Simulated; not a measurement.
Consider the formal exchange of groups at a C–C bond: `CC(F)CO` + `[SiH3][GeH3]` → `O[CH2][GeH2][SiH3]` + `CCF`.

Computed with an electronic-structure code on PBE0-D4/def2-TZVP structures; ΔE is electronic, products minus reactants. CCSD(T)/CBS adds triple-zeta CCSD(T) − MP2 to the extrapolated MP2 energy (def2 sets, frozen cores). Functionals use def2-TZVPP. B3LYP here is the variant with VWN-RPA as its local correlation; programs differ in this. For Ge outer-core shells are correlated without core-valence functions, which leaves a few kJ/mol of doubt a bond. Scalar relativity is left out up to krypton. One conformer a species, not always the lowest.

| species | B3LYP-D4 energy (Eh) |
| --- | --- |
| `CC(F)CO` | -293.73806 |
| `[SiH3][GeH3]` | -2370.18308 |
| `O[CH2][GeH2][SiH3]` | -2484.76478 |
| `CCF` | -179.14930 |

Question: Work out ΔE.

Answer: ΔE = (-2484.76478) + (-179.14930) − (-293.73806) − (-2370.18308) = 0.00706 Eh = +18.5 kJ/mol. CCSD(T)/CBS gives +19.6 kJ/mol.

Largest T1 diagnostic among the species: 0.012.

In def2-TZVPP, CCSD(T) changes the Hartree–Fock value by −4.4 kJ/mol (the triples alone add −0.1 kJ/mol) and MP2 changes it by −7.5 kJ/mol.

Wall times of runs on species here (8 to 12 atoms): PBE0-D4/def2-TZVPP single point (4 runs), 0.8 to 3.9 s each; CCSD(T)/def2-TZVPP single point (4 runs), 9.5 s to 4.4 min each. They ran on 2 to 4 threads of Arm Neoverse V2 (where recorded). Some hosts were shared, so the times are rough. The program was a development build.
